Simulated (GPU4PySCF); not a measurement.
Cu(hfac)(CO) (C₆HCuF₆O₃), SMILES [O+]#[C-]->[Cu]1[O]C(=CC(=[O]->1)C(F)(F)F)C(F)(F)F, multiplicity 1.

The structure is a stationary point at B3LYP-D3(BJ)/def2-TZVP. The spin state was assumed, not searched. The isomer is the one that the SMILES or the coordinates give; other isomers of the formula were not compared. One conformer was computed; it need not be the lowest.

Level of theory: B3LYP-D3(BJ)/def2-TZVP run with GPU4PySCF.

Frequencies are harmonic and unscaled.

Q: Estimate the vibrational spectrum. (Estimate from the structure and the level; the computed values follow.)

A: 
| mode | ν (cm⁻¹) | IR (km/mol) | Raman (Å⁴/amu) | depolarisation | moving atoms (share of kinetic energy) |
|---|---|---|---|---|---|
| 1 | 17 | 0.3 | 0.1 | 0.75 | F 95 % |
| 2 | 19 | 0.0 | 0.1 | 0.75 | F 98 % |
| 3 | 40 | 0.0 | 0.5 | 0.75 | O 56 %, F 18 %, Cu 18 % |
| 4 | 41 | 0.0 | 1.4 | 0.75 | O 66 %, Cu 13 %, F 11 %, C 9 % |
| 5 | 89 | 0.0 | 1.2 | 0.75 | O 63 %, F 28 %, C 10 % |
| 6 | 96 | 0.0 | 0.5 | 0.75 | C 39 %, F 30 %, Cu 21 % |
| 7 | 108 | 1.9 | 0.0 | – | F 75 %, C 11 % |
| 8 | 152 | 0.2 | 0.8 | 0.75 | Cu 45 %, F 43 %, C 10 % |
| 9 | 159 | 8.8 | 1.7 | 0.75 | O 56 %, C 24 %, Cu 13 % |
| 10 | 182 | 14.8 | 1.0 | 0.31 | Cu 34 %, O 25 %, C 24 %, F 16 % |
| 11 | 251 | 2.9 | 5.3 | 0.32 | F 74 %, C 16 %, O 10 % |
| 12 | 256 | 0.6 | 1.3 | 0.75 | F 68 %, C 16 %, O 12 % |
| 13 | 267 | 0.0 | 0.4 | 0.75 | F 67 %, O 26 % |
| 14 | 314 | 2.2 | 0.0 | – | F 60 %, C 31 %, O 8 % |
| 15 | 339 | 0.0 | 0.0 | – | C 71 %, O 17 % |
| 16 | 348 | 2.9 | 0.2 | 0.25 | F 58 %, O 29 %, C 13 % |
| 17 | 360 | 4.8 | 0.1 | 0.75 | C 77 %, O 16 % |
| 18 | 381 | 1.4 | 0.0 | – | O 47 %, F 36 %, C 14 % |
| 19 | 436 | 8.4 | 3.6 | 0.24 | O 41 %, C 25 %, Cu 24 %, F 10 % |
| 20 | 482 | 2.1 | 0.0 | – | F 47 %, O 39 %, C 11 % |
| 21 | 511 | 0.0 | 1.1 | 0.75 | F 84 %, C 14 % |
| 22 | 519 | 0.4 | 5.5 | 0.48 | F 46 %, O 36 %, Cu 10 %, C 8 % |
| 23 | 525 | 5.9 | 0.7 | 0.75 | F 86 %, C 12 % |
| 24 | 588 | 1.7 | 6.5 | 0.73 | F 54 %, O 28 %, C 15 % |
| 25 | 589 | 25.1 | 0.0 | – | F 56 %, C 22 %, O 21 % |
| 26 | 674 | 75.2 | 0.0 | – | F 44 %, C 40 %, O 15 % |
| 27 | 743 | 6.4 | 9.0 | 0.02 | F 80 %, C 15 % |
| 28 | 750 | 0.0 | 0.3 | 0.75 | C 76 %, F 19 % |
| 29 | 793 | 0.7 | 0.0 | – | C 55 %, H 31 % |
| 30 | 816 | 13.6 | 0.1 | 0.75 | F 60 %, C 33 % |
| 31 | 851 | 52.7 | 0.1 | 0.75 | H 57 %, C 40 % |
| 32 | 965 | 4.1 | 12.6 | 0.10 | C 66 %, O 23 % |
| 33 | 1115 | 29.2 | 11.9 | 0.27 | C 71 %, F 19 %, O 9 % |
| 34 | 1157 | 504.4 | 0.0 | – | C 77 %, F 23 % |
| 35 | 1159 | 0.1 | 3.7 | 0.75 | C 78 %, F 22 % |
| 36 | 1170 | 169.3 | 0.4 | 0.75 | C 44 %, H 35 %, O 13 %, F 8 % |
| 37 | 1184 | 250.5 | 0.1 | 0.75 | C 78 %, F 19 % |
| 38 | 1199 | 511.5 | 3.0 | 0.09 | C 78 %, F 18 % |
| 39 | 1263 | 377.7 | 8.5 | 0.75 | C 55 %, H 35 %, F 8 % |
| 40 | 1343 | 25.6 | 31.8 | 0.21 | C 93 % |
| 41 | 1512 | 317.4 | 8.4 | 0.75 | C 69 %, O 26 % |
| 42 | 1575 | 207.0 | 0.7 | 0.75 | C 80 %, H 18 % |
| 43 | 1668 | 432.9 | 22.4 | 0.18 | C 73 %, O 26 % |
| 44 | 2200 | 676.3 | 215.9 | 0.33 | C 59 %, O 41 % |
| 45 | 3265 | 5.4 | 58.9 | 0.22 | H 92 %, C 8 % |
